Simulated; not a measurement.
`C=[CH][SnH2][Cl]` + `N[SiH2][AlH2]` → `C=CN[SiH2][AlH2]` + `[Cl][SnH3]`  (substitution at a C–Sn bond)

Calculated with an electronic-structure code (gas phase, PBE0-D4/def2-TZVP geometries, no zero-point term in ΔE). CBS: MP2 limit from def2 TZ/QZ plus the TZ coupled-cluster correction, frozen cores. DFT in def2-TZVPP. B3LYP here is the variant with VWN-RPA as its local correlation; programs differ in this. Elements past krypton have def2 core potentials. For Sn outer-core shells are correlated without core-valence functions, which leaves a few kJ/mol of doubt a bond. Each species was taken in one conformer, which may not be the lowest.

CCSD(T)/CBS gives -24.6 kJ/mol.

Another level gave -42.2 kJ/mol. Which?
A. ωB97X-V/def2-TZVPP
B. B3LYP/def2-TZVPP
C. PBE/def2-TZVPP
D. PBE-D4/def2-TZVPP

A. ωB97X-V -42.2, B3LYP -29.4, PBE-D4 -58.4, PBE -52.7 kJ/mol.

Largest T1 diagnostic among the species: 0.016.

The D4 term adds −9.4 kJ/mol with B3LYP and −4.7 kJ/mol with PBE0; it sums over pairs of atoms, weighted by their polarisabilities, and B3LYP, whose exchange is more repulsive, gets the larger term. In def2-TZVPP, CCSD(T) changes the Hartree–Fock value by −23.5 kJ/mol (the triples alone add −6.7 kJ/mol) and MP2 changes it by −23.8 kJ/mol.

CCSD(T)/CBS has its own doubt, a few kJ/mol and more with outer-core shells, so smaller differences from it don't rank the levels.

Wall-clock times of runs on species here (5 to 13 atoms): PBE-D4/def2-TZVPP single point (4 runs), 1.1 to 2 s each; PBE0-D4/def2-TZVP vibrational analysis (3 runs), 15 to 77 s each. They ran on 2 to 4 threads of various AMD EPYC and Intel Xeon processors (where recorded). Some hosts were shared with other jobs. The program was a development build.
